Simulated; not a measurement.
Am II, configuration [Rn] 5f7.5 7s0.5 (fractional occupations, a model configuration). Method: Dirac Kohn-Sham, PBE, spin-unpolarised, spherical densities, finite nucleus; open shells fill j = l - 1/2 first; Fermi nuclear charge, rms radius 5.9048 fm; computed with a radial shooting solver on a logarithmic mesh with Libxc functionals.

Spin-orbit splittings of the eigenvalues, e(l+1/2) - e(l-1/2), with zeta = 2 splitting/(2l+1) and mean radii in bohr:

\begin{tabular}{lrrrrr}
shell & occ. & splitting (eV) & zeta (eV) & <r> j=l-1/2 & <r> j=l+1/2 \\ \hline
2p & 6 & 4494 & 2996 & 0.04333 & 0.05398 \\
3p & 6 & 1044 & 696.1 & 0.1314 & 0.1505 \\
3d & 10 & 208.0 & 83.21 & 0.1295 & 0.1351 \\
4p & 6 & 276.6 & 184.4 & 0.3015 & 0.3387 \\
4d & 10 & 50.35 & 20.14 & 0.3341 & 0.3451 \\
4f & 14 & 13.48 & 3.852 & 0.3313 & 0.3367 \\
5p & 6 & 67.91 & 45.27 & 0.6498 & 0.7296 \\
5d & 10 & 10.09 & 4.036 & 0.8103 & 0.8385 \\
5f & 7.5 & 1.096 & 0.3132 & 1.381 & 1.455 \\
6p & 6 & 10.28 & 6.855 & 1.572 & 1.842 \\
\end{tabular}

The run behind this needed 0.22 s on one thread (processor not recorded).
